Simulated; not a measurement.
Calculated with an electronic-structure code (gas phase, PBE0-D4/def2-TZVP geometries, no zero-point term in ΔE). CCSD(T)/CBS adds triple-zeta CCSD(T) − MP2 to the extrapolated MP2 energy (def2 sets, frozen cores). Functionals use def2-TZVPP. Each species was taken in one conformer, which may not be the lowest.

Consider the formal exchange of groups at the Si–S bond: `BCS[SiH2][SiH3]` + `NC(=S)CF` → `NC(=S)[SiH2][SiH3]` + `BCSCF`.

(1) Is it downhill or uphill in electronic energy at CCSD(T)/CBS, and by how much? (Estimate.)

(2) What do these levels give: PBE-D4, r2SCAN-D4, PBE0-D4, ωB97X-V, ωB97M-V, B2PLYP, MP2/def2-TZVPP, CCSD/def2-TZVPP, CCSD(T)/def2-TZVPP, HF/def2-QZVPP, HF/CBS(def2), CCSD/CBS(def2)? (Estimate.)

Largest T1 diagnostic among the species: 0.017.

Results:

(1) The calculation gave: Uphill: ΔE = +18.4 kcal/mol.

(2) Computed: PBE-D4 17.4, r2SCAN-D4 18.9, PBE0-D4 19.0, ωB97X-V 18.8, ωB97M-V 18.4, B2PLYP 18.4, MP2/def2-TZVPP 18.9, CCSD/def2-TZVPP 19.2, CCSD(T)/def2-TZVPP 18.6, HF/def2-QZVPP 21.3, HF/CBS(def2) 21.3, CCSD/CBS(def2) 19.0 kcal/mol.

From PBE to PBE0 (25 % exact exchange), in def2-TZVPP and without D4, ΔE moves by +1.6 kcal/mol. In def2-TZVPP, CCSD(T) changes the Hartree–Fock value by −2.9 kcal/mol (the triples alone add −0.6 kcal/mol) and MP2 changes it by −2.6 kcal/mol.

Wall times of runs on species here (9 to 14 atoms): PBE-D4/def2-TZVPP single point (4 runs), 1.9 to 4 s each; wB97X-V/def2-TZVPP single point (4 runs), 5.5 to 13 s each; MP2/def2-QZVPP single point (4 runs), 18 to 36 s each; PBE0-D4/def2-TZVP vibrational analysis (3 runs), 3 to 4.6 min each. They ran on 2 to 4 threads of Arm Neoverse V1 or Arm Neoverse V2. The hosts were shared, and the program was a development build.
